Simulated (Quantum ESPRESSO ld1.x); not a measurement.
Ionisation ladder of americium, from Am I to Am XIII. Each ion is in the ground configuration listed by NIST, and IE = E(next ion) - E(this ion). All-electron calculation, Dirac Kohn-Sham, LDA (Slater exchange, Perdew-Zunger correlation), spin-unpolarised, spherical densities, point nucleus; open shells fill j = l - 1/2 first. Program: ld1.x of Quantum ESPRESSO 7.5.

species,configuration,E (hartree),"IE, Delta-SCF (eV)",<r> HOMO (bohr),"IE, NIST (eV)",kind,error (eV)
Am I,[Rn] 5f7 7s2,-30505.94,6.636,1.43,5.974,exp.,+0.662
Am II,[Rn] 5f7 7s1,-30505.70,12.114,1.39,11.7,semi-emp.,+0.414
Am III,[Rn] 5f7,-30505.25,21.824,1.36,21.7,semi-emp.,+0.124
Am IV,[Rn] 5f6,-30504.45,37.367,1.24,36.8,semi-emp.,+0.567
Am V,[Rn] 5f5,-30503.08,53.194,1.18,50,theory,+3.194
Am VI,[Rn] 5f4,-30501.12,70.233,1.13,68,theory,+2.333
Am VII,[Rn] 5f3,-30498.54,94.722,1.09,95,theory,-0.278
Am VIII,[Hg] 5f3 6p5,-30495.06,108.76,1.08,110,theory,-1.2
Am IX,[Hg] 5f3 6p4,-30491.06,123.14,1.06,125,theory,-1.9
Am X,[Hg] 5f3 6p3,-30486.54,137.81,1.05,141,theory,-3.2
Am XI,[Hg] 5f3 6p2,-30481.47,153.80,1.03,163,theory,-9.2
Am XII,[Hg] 5f2 6p2,-30475.82,175.19,1.00,184,theory,-8.8
Am XIII,[Hg] 5f1 6p2,-30469.38,197.34,0.981,206,theory,-8.7

Reference values: NIST Atomic Spectra Database (exp. = measured, semi-emp. = semi-empirical, theory = theoretical value adopted there). The ionisation energy per charge of the ion left behind rises most, in proportion, at Am IV ([Rn] 5f6), from 7.275 to 9.342 eV. Against the entries that are not theoretical the mean signed error is +4.2 % and the largest +11.1 %. Spin polarisation and multiplet splitting are left out, so open shells lie too high by an amount that depends on their filling.

Beside tabulated values, note that spin-unpolarised runs miss the spin-polarisation part of the exchange energy of open shells.

Run times: 14 timed runs behind this needed 0.75 to 1 s of wall time each (median 0.86 s), on one thread (processor not recorded).
